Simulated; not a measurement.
Reaction (ligand exchange at the Si–N bond): `NC(F)(F)N[SiH3]` + `CBN` → `CBN[SiH3]` + `NC(N)(F)F`

Isolated molecules relaxed with PBE0-D4/def2-TZVP; ΔE leaves out vibrations. CCSD(T)/CBS adds triple-zeta CCSD(T) − MP2 to the extrapolated MP2 energy (def2 sets, frozen cores). DFT in def2-TZVPP. Each species was taken in one conformer, which may not be the lowest.

| species | PBE-D4 energy (Eh) |
| --- | --- |
| `NC(F)(F)N[SiH3]` | -640.08380 |
| `CBN` | -121.24454 |
| `CBN[SiH3]` | -411.80556 |
| `NC(N)(F)F` | -349.51913 |

Q: Work out ΔE.

A: ΔE = (-411.80556) + (-349.51913) − (-640.08380) − (-121.24454) = 0.00365 Eh = +9.6 kJ/mol. CCSD(T)/CBS gives +7.0 kJ/mol.

Largest T1 diagnostic among the species: 0.012.

In def2-TZVPP, CCSD(T) changes the Hartree–Fock value by +3.3 kJ/mol (the triples alone add +0.3 kJ/mol) and MP2 changes it by +3.9 kJ/mol.

Wall-clock times of runs on species here: CCSD(T)/def2-TZVPP single point (4 runs), 25 s to 7.5 min each. They ran on 2 to 4 threads of various AMD EPYC, Arm Neoverse and Intel Xeon processors (where recorded). Some shared hosts; development build.
